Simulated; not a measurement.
Rg, configuration [Hg] 5f14 6p5.5 6d10 7s1 7p0.5 (fractional occupations, a model configuration).

Calculated with a radial shooting solver on a logarithmic mesh with Libxc functionals: scalar-relativistic Kohn-Sham, r2SCAN, spin-polarised, spherical densities, finite nucleus; open shells are filled with parallel spins first (spin-orbit coupling, left out, can overturn this in heavy ions); meta-GGA in the generalised Kohn-Sham scheme; Fermi nuclear charge, rms radius 6.05 fm (estimated from 0.836 A^(1/3) + 0.57 fm).

Energy parts (eV):
| part | energy |
|---|---|
| total | -1245901.07 |
| kinetic | 1635917.62 |
| electron-nucleus | -3308800.75 |
| Hartree | 445219.54 |
| exchange-correlation | -18237.48 |

Orbitals (lengths in bohr, moments of r in powers of bohr; r(90%) holds 90 % of the orbital's charge):
\begin{tabular}{lrrrrr}
orbital & occ. & eigenvalue (eV) & r(90%) & <1/r> & <r> \\ \hline
1s up & 1 & -187671.1 & 0.0190 & 182.8 & 0.009981 \\
1s down & 1 & -187671.0 & 0.0190 & 182.8 & 0.009981 \\
2s up & 1 & -38074.14 & 0.0663 & 43.18 & 0.04189 \\
2s down & 1 & -38074.12 & 0.0663 & 43.18 & 0.04189 \\
2p up & 3 & -28793.36 & 0.0692 & 30.99 & 0.04205 \\
2p down & 3 & -28793.32 & 0.0692 & 30.99 & 0.04205 \\
3s up & 1 & -10193.77 & 0.161 & 15.42 & 0.1093 \\
3s down & 1 & -10193.74 & 0.161 & 15.42 & 0.1093 \\
3p up & 3 & -7709.182 & 0.178 & 12.13 & 0.1187 \\
3p down & 3 & -7709.148 & 0.178 & 12.13 & 0.1187 \\
3d up & 5 & -6166.445 & 0.169 & 10.92 & 0.1095 \\
3d down & 5 & -6166.408 & 0.169 & 10.92 & 0.1095 \\
4s up & 1 & -2901.748 & 0.333 & 6.737 & 0.2332 \\
4s down & 1 & -2901.676 & 0.333 & 6.737 & 0.2332 \\
4p up & 3 & -2096.135 & 0.376 & 5.512 & 0.2608 \\
4p down & 3 & -2096.067 & 0.376 & 5.512 & 0.2608 \\
4d up & 5 & -1506.453 & 0.397 & 4.929 & 0.2696 \\
4d down & 5 & -1506.377 & 0.397 & 4.929 & 0.2696 \\
4f up & 7 & -955.5310 & 0.390 & 4.565 & 0.2564 \\
4f down & 7 & -955.4589 & 0.390 & 4.565 & 0.2564 \\
5s up & 1 & -743.2765 & 0.650 & 3.167 & 0.4629 \\
5s down & 1 & -743.1107 & 0.650 & 3.167 & 0.4630 \\
5p up & 3 & -478.1477 & 0.755 & 2.604 & 0.5338 \\
5p down & 3 & -478.0154 & 0.755 & 2.604 & 0.5337 \\
5d up & 5 & -264.2118 & 0.868 & 2.225 & 0.6028 \\
5d down & 5 & -264.0511 & 0.868 & 2.226 & 0.6026 \\
5f up & 7 & -67.5255 & 1.10 & 1.781 & 0.7290 \\
5f down & 7 & -67.2721 & 1.10 & 1.783 & 0.7283 \\
6s up & 1 & -130.9533 & 1.34 & 1.434 & 0.9535 \\
6s down & 1 & -130.3820 & 1.34 & 1.435 & 0.9532 \\
6p up & 3 & -60.5653 & 1.71 & 1.096 & 1.199 \\
6p down & 2.5 & -59.9510 & 1.71 & 1.097 & 1.197 \\
6d up & 5 & -9.0750 & 2.77 & 0.7220 & 1.803 \\
6d down & 5 & -8.2116 & 2.72 & 0.7298 & 1.781 \\
7s up & 1 & -10.5970 & 3.65 & 0.5123 & 2.491 \\
7s down & 0 & -9.1144 & 3.67 & 0.5144 & 2.490 \\
7p up & 0.5 & -1.5763 & 7.15 & 0.2841 & 4.512 \\
\end{tabular}

The highest occupied level is 7p up at -1.576 eV. The configuration is held as typed, so some empty levels lie below it. The density falls to 0.001 e/bohr^3 at r = 4.45 bohr. Summed over all electrons, <r^2> = 85.71 bohr^2, which gives a Langevin (diamagnetic) susceptibility term of -67.9 x 10^-6 cm^3/mol. The electron density at the nucleus is 3.695e+07 e/bohr^3 (large components only). Spin moment in Bohr magnetons: 2.

Cost: the run behind this took 0.35 s of wall time on one thread (processor not recorded).
